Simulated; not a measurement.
Input (PBE0/def2-TZVPD):

Input:
```yaml
crystal:
  periodic: [false, false, false]
  atoms:
    - {symbol: K, position_ang: [-0.00000000, -0.00000000, -1.34814124]}
    - {symbol: Cl, position_ang: [0.00000000, 0.00000000, 1.50674609]}
basis:
  gaussian:
    orbitals: def2-TZVPD
hamiltonian:
  xc: {name: PBE0}
total_charge: -1
magnetization: {spin_polarized: true, initial_magnetization: 1}
output: {forces: true}
```

Output:

```
Functional definition: PBE0
integrals: 0.02 GiB planned
683 factors; their error is unknown
mean field: 0.31 GiB planned
mean field evaluation 1: about -28836.8528 eV, gradient 2.6e1 eV
mean field evaluation 2: about -28837.4717 eV, gradient 3.1e1 eV
mean field evaluation 4: about -28841.6775 eV, gradient 5.4e-1 eV
mean field evaluation 8: about -28841.8009 eV, gradient 9.3e-2 eV
mean field evaluation 16: about -28841.8010 eV, gradient 2.3e-5 eV
mean field evaluation 32: about -28841.2519 eV, gradient 2.5e0 eV
mean field -28841.80097001 eV, -1059.9166359732 hartree, gradient 2.3e-5 eV, S^2 0.750035; 4 other end points of the search recorded, 0 dependent functions left out
the calculation of the forces begins
reference -28841.80100424 eV, -1059.9166372310 hartree; 19, 18 occupied and 63, 64 virtual orbitals, 683 factors
Total energy: -28841.80100424 eV, -1059.9166372310 hartree
Atom 0 at    -0.000000    -0.000000    -1.348141 Å, force     0.000000     0.000000     0.035402 eV/Å
Atom 1 at     0.000000     0.000000     1.506746 Å, force     0.000000    -0.000000    -0.035402 eV/Å
Dipole moment:     0.000000    -0.000000     0.682151 e Å
```
